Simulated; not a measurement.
Species: Bh+. Configuration: [Rn] 5f14 6d5 7s1 (not the ground configuration).

Calculated with a radial shooting solver on a logarithmic mesh with Libxc functionals: scalar-relativistic Kohn-Sham, LDA (Slater exchange, Perdew-Wang correlation), spin-polarised, spherical densities, finite nucleus; open shells are filled with parallel spins first (spin-orbit coupling, left out, can overturn this in heavy ions); Fermi nuclear charge, rms radius 5.97 fm (estimated from 0.836 A^(1/3) + 0.57 fm).

Energy parts (hartree):
| part | energy |
|---|---|
| total | -41459.9954 |
| kinetic | 52854.3143 |
| electron-nucleus | -108680.8035 |
| Hartree | 14972.3264 |
| exchange-correlation | -605.8326 |

Orbitals (lengths in bohr, moments of r in powers of bohr):
orbital  occ.  eigenvalue (hartree)       <r^4>      <r>      <r^2>
1s up       1             -6238.201   8.325e-08  0.01070  0.0001651
1s down     1             -6238.200   8.325e-08  0.01070  0.0001651
2s up       1             -1242.156  0.00001046  0.04486   0.002415
2s down     1             -1242.152  0.00001046  0.04486   0.002415
2p up       3             -963.3201  0.00001161  0.04412   0.002398
2p down     3             -963.3161  0.00001161  0.04412   0.002398
3s up       1             -328.5738   0.0003698   0.1166    0.01561
3s down     1             -328.5717   0.0003698   0.1166    0.01561
3p up       3             -253.6222   0.0005124   0.1247    0.01809
3p down     3             -253.6201   0.0005124   0.1247    0.01809
3d up       5             -203.4485   0.0004076   0.1146    0.01533
3d down     5             -203.4453   0.0004076   0.1146    0.01533
4s up       1             -91.33534    0.006990   0.2491    0.07005
4s down     1             -91.33154    0.006989   0.2491    0.07005
4p up       3             -67.02398     0.01079   0.2759    0.08642
4p down     3             -67.02021     0.01079   0.2759    0.08642
4d up       5             -47.92079     0.01314   0.2848    0.09316
4d down     5             -47.91650     0.01314   0.2848    0.09316
4f up       7             -29.49026     0.01241   0.2721    0.08551
4f down     7             -29.48625     0.01240   0.2720    0.08551
5s up       1             -22.62540      0.1054   0.4962     0.2754
5s down     1             -22.61731      0.1054   0.4962     0.2754
5p up       3             -14.62501      0.1873   0.5695     0.3640
5p down     3             -14.61724      0.1871   0.5694     0.3639
5d up       5              -7.83363      0.3388   0.6492     0.4780
5d down     5              -7.82464      0.3372   0.6488     0.4773
6s up       1              -3.89336       2.192    1.055      1.241
6s down     1              -3.85200       2.132    1.049      1.226
6p up       3              -1.93166       5.980    1.336      2.006
6p down     3              -1.85537       5.701    1.321      1.961
5f up       7              -1.62294       1.240   0.8339     0.8227
5f down     7              -1.60112       1.173   0.8271     0.8066
7s up       1              -0.56990       96.42    2.685      8.072
6d up       5              -0.48619       43.79    2.079      5.021
7s down     0              -0.46143       121.3    2.803      8.872
6d down     0              -0.37391       52.67    2.116      5.296

The highest occupied level is 6d up at -13.230 eV. The electron density at the nucleus is 2.554e+07 e/bohr^3 (large components only). Spin moment in Bohr magnetons: 6. Summed over all electrons, <r^2> = 69.56 bohr^2, which gives a Langevin (diamagnetic) susceptibility term of -55.1 x 10^-6 cm^3/mol. The spin density at the nucleus is 865.9 e/bohr^3 (1s 1.9, 2s -5.1, 3s 1.9, 4s 2.1, 5s 0.2, 6s -120.0, 7s 985.0).

Cost: the run behind this needed 0.33 s on one thread of Arm Neoverse V2. The host was shared with other jobs.
